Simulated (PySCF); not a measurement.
## Telling isomers of C9H8O apart by NMR

- PBE0/pcSseg-1 with gauge-including orbitals
- GFN2-xTB geometry
- run in PySCF 2.14
- gas phase, one conformer, no relativistic terms, fast rotation and ring inversion assumed for equivalent nuclei

References, each an isolated molecule treated in the same way: TMS for $^{1}$H (31.72 ppm) and $^{13}$C (186.93 ppm). Where no couplings were computed, multiplicities follow the n + 1 count of equivalent neighbours, and m marks all less simple cases (inequivalent or close neighbours, rings, F or P nearby). Shifts are as computed. Against solution values, carbons near 30 ppm lie about +3 ppm off and those near 130 ppm about +5 ppm. Of 1211 compounds with measured shifts, 218 miss one by over three times the rms of a fit or turn the order of signals round; such compounds aren't used in these exercises.

(1) Tabulate the signals of `O=C/C=C/c1ccccc1`, `CC#CC#C/C=C\C(C)=O`, `C#Cc1cccc(OC)c1` and their relative energies.

(2) What is the quickest way to tell O=C/C=C/c1ccccc1 from C#Cc1cccc(OC)c1?

(3) What is the quickest way to tell O=C/C=C/c1ccccc1 from CC#CC#C/C=C\C(C)=O?

(4) What is the quickest way to tell CC#CC#C/C=C\C(C)=O from C#Cc1cccc(OC)c1?

Results:

(1) 
```json
{"SMILES": "O=C/C=C/c1ccccc1", "carbon types": "1×C 8×CH", "δC": "196.5, 159.5, 139.5, 137.7, 135.2, 134.8, 133.8", "δH": "9.98 (d, 1H), 7.97 (d, 2H), 7.77 (m, 2H), 7.74 (m, 1H), 7.25 (d, 1H), 6.99 (m, 1H)", "E rel. (kcal/mol)": "0.0"}
{"SMILES": "CC#CC#C/C=C\\C(C)=O", "carbon types": "5×C 2×CH 2×CH3", "δC": "196.4, 144.7, 130.1, 107.7, 101.3, 78.6, 73.0, 34.1, 6.7", "δH": "6.80 (d, 1H), 6.23 (d, 1H), 2.35 (s, 3H), 2.18 (s, 3H)", "E rel. (kcal/mol)": "75.9"}
{"SMILES": "C#Cc1cccc(OC)c1", "carbon types": "3×C 5×CH 1×CH3", "δC": "166.5, 134.9, 131.4, 127.6, 124.7, 117.7, 89.6, 86.6, 55.7", "δH": "7.53 (m, 1H), 7.46 (m, 1H), 7.24 (d, 1H), 7.01 (s, 1H), 3.93 (s, 3H), 2.76 (s, 1H)", "E rel. (kcal/mol)": "38.1"}
```

Energies are electronic energies at PBE0/pcSseg-1 on these geometries, without zero-point or thermal terms, each for the one conformer computed, which needn't be the lowest.

(2) Count the carbon signals: 7 against 9. The first has an aldehyde carbonyl carbon (CH) at 196.5 ppm, the second a methyl carbon bonded to O (CH3) at 55.7 ppm. Their most deshielded carbons lie at 196.5 and 166.5 ppm. In the proton spectra the most deshielded non-exchanging signals are 9.98 (d, 1H) and 7.53 (m, 1H).

(3) Count the carbon signals: 7 against 9. The first has an aldehyde carbonyl carbon (CH) at 196.5 ppm, the second an alkyne carbon (C) at 78.6 ppm. Their most deshielded carbons lie at 196.5 and 196.4 ppm. In the proton spectra the most deshielded non-exchanging signals are 9.98 (d, 1H) and 6.80 (d, 1H).

(4) Both give the same number of carbon signals, but DEPT or the intensities differ. The first has a propargylic methyl carbon (CH3) at 6.7 ppm, the second a terminal alkyne carbon (CH) at 86.6 ppm. Their most deshielded carbons lie at 196.4 and 166.5 ppm. In the proton spectra the most deshielded non-exchanging signals are 6.80 (d, 1H) and 7.53 (m, 1H).

Time and hardware: 3 timed runs behind this (PBE0/pcSseg-1 NMR shielding; inputs of 18 atoms) needed 27 s to 2.4 min of wall time each, on one thread of Intel Xeon 6975P-C or Intel Xeon at 2.5 GHz (where recorded). Some hosts were shared, so the times are rough.
